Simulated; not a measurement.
Harmonic frequencies (cm⁻¹) at PBE0-D4/def2-TZVP from the program: 96, 143, 211, 282, 345, 351, 384, 468, 520, 585, 686, 770, 814, 898, 924, 973, 1043, 1176, 1275, 1462, 1834, 1849, 2439, 2491, 2622, 3110, 3184.

Each molecule was computed in one conformer, which needn't be the lowest.

Task: Which molecule is it?
A. `C=C(F)[SiH](O)F`
B. `O[SiH2][SiH2][SnH3]`
C. `BB[CH2][InH2]`
D. `OC1=NCC1`

Result: C.

Wall times of runs on species here: PBE0-D4/def2-TZVP vibrational analysis (4 runs), 94 s to 2.7 min each. They ran on 4 threads of various Arm Neoverse and Intel Xeon processors. Shared hosts; development build.
